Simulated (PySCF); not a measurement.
Compound: C6H8OSSi.
InChI=1S/C6H8OSSi/c9-7-4-3-6-2-1-5-8-6/h1-5H,9H3/b4-3-

Torsions of this conformer, `[SiH3:1][O:2]/[CH:3]=[CH:4]\[c:5]1[cH:6][cH:7][cH:8][s:9]1`: Si1–O2–C3–C4 -179°, C3–C4–C5–C6 180°.

The closed-shell ground state was solved at several levels (PySCF, density fitting, gas phase, non-relativistic). Isolated species at its PBE0-D3(BJ)/def2-SVP geometry (one conformer only).

```
        level  basis functions  total energy (Eh)  HOMO (eV)  LUMO (eV)  gap (eV)  dipole (D)
PBE0/pcSseg-1              207          -995.6684      -5.81      -0.84      4.97        1.56
 KT2/pcSseg-1              207         -1007.2295      -4.87      -1.61      3.26        1.49
```

(1) What might B3LYP/def2-SVPD (258 basis functions) give for the same quantities?

(2) Over all these levels, which gives the widest orbital gap and which the narrowest?

(3) How far do the dipole and the HOMO energy spread over the levels?

Results:

(1) Total energy -995.9754 Eh, HOMO -5.64 eV, LUMO -1.07 eV, gap 4.57 eV, dipole 1.32 D.

(2) PBE0/pcSseg-1 (global hybrid, 25 % exact exchange) has the widest, 4.97 eV, and KT2/pcSseg-1 (GGA) the narrowest, 3.26 eV. The two share the basis. From the narrowest to the widest the HOMO moves by -0.94 eV and the LUMO by +0.77 eV.

(3) The dipole runs from 1.32 to 1.56 D (mean 1.46 D) and the HOMO from -5.81 to -4.87 eV.

Wall times with 17 atoms in the input: KT2/pcSseg-1 NMR shielding, 55 s; PBE0/pcSseg-1 NMR shielding, 62 s; TDDFT B3LYP/def2-SVPD, 3 min. They ran on one thread of Arm Neoverse V1. This isn't a like-for-like benchmark. The hosts were shared with other jobs, which can slow a run.
